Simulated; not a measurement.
Program: an electronic-structure code. Geometries: PBE0-D4/def2-TZVP. ΔE: electronic, gas phase. CCSD(T)/CBS adds triple-zeta CCSD(T) − MP2 to the extrapolated MP2 energy (def2 sets, frozen cores). DFT in def2-TZVPP. For Br, Ge outer-core shells are correlated without core-valence functions, which leaves a few kJ/mol of doubt a bond. Scalar relativity is left out up to krypton. Each species was taken in one conformer, which may not be the lowest.

Reaction (redistribution): `C[O][Al]([SH])[Br]` + `[F][GeH]([Cl])[O][SiH3]` → `[F][Al]([SH])[Br]` + `C[O][GeH]([Cl])[O][SiH3]`

| level | ΔE (kcal/mol) |
| --- | --- |
| ωB97M-V | -4.8 |
| MP2/def2-TZVPP | -5.8 |
| HF/def2-QZVPP | -2.8 |
| HF/CBS(def2) | -2.8 |

(1) What does CCSD(T)/CBS give? (Best estimate.)

Largest T1 diagnostic among the species: 0.012.

## Answers

(1) The calculation gave: -6.3 kcal/mol. The listed levels differ from it by 1.5, 0.5, 3.5, 3.5 kcal/mol.

The D4 term adds −1.3 kcal/mol with B3LYP and −0.8 kcal/mol with PBE0; it sums over pairs of atoms, weighted by their polarisabilities, and B3LYP, whose exchange is more repulsive, gets the larger term. In def2-TZVPP, CCSD(T) changes the Hartree–Fock value by −2.8 kcal/mol (the triples alone add −0.4 kcal/mol) and MP2 changes it by −3.0 kcal/mol.

B3LYP here is the variant with VWN-RPA as its local correlation; programs differ in this.

CCSD(T)/CBS has its own doubt, a few kJ/mol and more with outer-core shells, so smaller differences from it don't rank the levels.

Wall times of runs on species here (5 to 13 atoms): PBE0-D4/def2-TZVPP single point (4 runs), 3.2 to 30 s each on 2 to 4 threads, plus one NVIDIA H100 GPU for one of the runs; CCSD(T)/def2-TZVPP single point (4 runs), 19 s to 3.9 min each on 2 to 4 threads, plus one NVIDIA H100 GPU for 2 of the runs. They ran on AMD EPYC 7R13 or Arm Neoverse V1 (where recorded). Some hosts and some GPUs were shared, and the program was a development build.
